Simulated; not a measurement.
`B[SiH2]C=N` + `BC(F)[SiH2]F` → `B[SiH2]C(B)F` + `N=C[SiH2]F`  (redistribution)

Calculated with an electronic-structure code (gas phase, PBE0-D4/def2-TZVP geometries, no zero-point term in ΔE). CBS: MP2 limit from def2 TZ/QZ plus the TZ coupled-cluster correction, frozen cores. Functionals use def2-TZVPP. B3LYP here is the variant with VWN-RPA as its local correlation; programs differ in this. Each species was taken in one conformer, which may not be the lowest. Close contacts that the SMILES don't draw, and that count in the energies: F···B 1.87 Å in `B[SiH2]C(B)F`.

```json
{"level": "PBE-D4", "ΔE (kJ/mol)": "-14.8", "difference from CCSD(T)/CBS": "-11.8"}
{"level": "r2SCAN-D4", "ΔE (kJ/mol)": "-10.7", "difference from CCSD(T)/CBS": "-7.7"}
{"level": "PBE0-D4", "ΔE (kJ/mol)": "-7.3", "difference from CCSD(T)/CBS": "-4.3"}
{"level": "B3LYP-D4", "ΔE (kJ/mol)": "-0.4", "difference from CCSD(T)/CBS": "2.6"}
{"level": "ωB97X-V", "ΔE (kJ/mol)": "-2.4", "difference from CCSD(T)/CBS": "0.6"}
{"level": "PBE", "ΔE (kJ/mol)": "-12.2", "difference from CCSD(T)/CBS": "-9.2"}
{"level": "PBE0", "ΔE (kJ/mol)": "-5.2", "difference from CCSD(T)/CBS": "-2.2"}
{"level": "B3LYP", "ΔE (kJ/mol)": "4.0", "difference from CCSD(T)/CBS": "7.0"}
{"level": "MP2/def2-TZVPP", "ΔE (kJ/mol)": "-7.6", "difference from CCSD(T)/CBS": "-4.6"}
{"level": "SCS-MP2/def2-TZVPP", "ΔE (kJ/mol)": "0.6", "difference from CCSD(T)/CBS": "3.6"}
{"level": "CCSD/def2-TZVPP", "ΔE (kJ/mol)": "3.5", "difference from CCSD(T)/CBS": "6.5"}
{"level": "CCSD(T)/def2-TZVPP", "ΔE (kJ/mol)": "-4.5", "difference from CCSD(T)/CBS": "-1.5"}
{"level": "HF/def2-QZVPP", "ΔE (kJ/mol)": "40.4", "difference from CCSD(T)/CBS": "43.4"}
{"level": "MP2/def2-QZVPP", "ΔE (kJ/mol)": "-6.5", "difference from CCSD(T)/CBS": "-3.5"}
{"level": "SCS-MP2/def2-QZVPP", "ΔE (kJ/mol)": "1.9", "difference from CCSD(T)/CBS": "4.9"}
{"level": "HF/CBS(def2)", "ΔE (kJ/mol)": "40.4", "difference from CCSD(T)/CBS": "43.4"}
{"level": "CCSD(T)/CBS", "ΔE (kJ/mol)": "-3.0", "difference from CCSD(T)/CBS": "0"}
```

Largest T1 diagnostic among the species: 0.014.

In def2-TZVPP, CCSD(T) changes the Hartree–Fock value by −44.3 kJ/mol (the triples alone add −8.0 kJ/mol) and MP2 changes it by −47.4 kJ/mol. From PBE to PBE0 (25 % exact exchange), in def2-TZVPP and without D4, ΔE moves by +7.0 kJ/mol.

CCSD(T)/CBS has its own doubt, a few kJ/mol and more with outer-core shells, so smaller differences from it don't rank the levels.

Wall times of runs on species here (8 to 12 atoms): PBE-D4/def2-TZVPP single point (4 runs), 1.9 to 2.8 s each; B3LYP-D4/def2-TZVPP single point (4 runs), 3.7 to 4.1 s each; r2SCAN-D4/def2-TZVPP single point (4 runs), 3.8 to 5.5 s each; MP2/def2-QZVPP single point (4 runs), 17 to 21 s each; PBE0-D4/def2-TZVP relaxation (4 runs), 27 to 77 s each; PBE0-D4/def2-TZVP vibrational analysis (3 runs), 58 s to 2 min each. They ran on 2 to 4 threads of Arm Neoverse V1 or Arm Neoverse V2 (where recorded). Some hosts were shared with other jobs. The program was a development build.
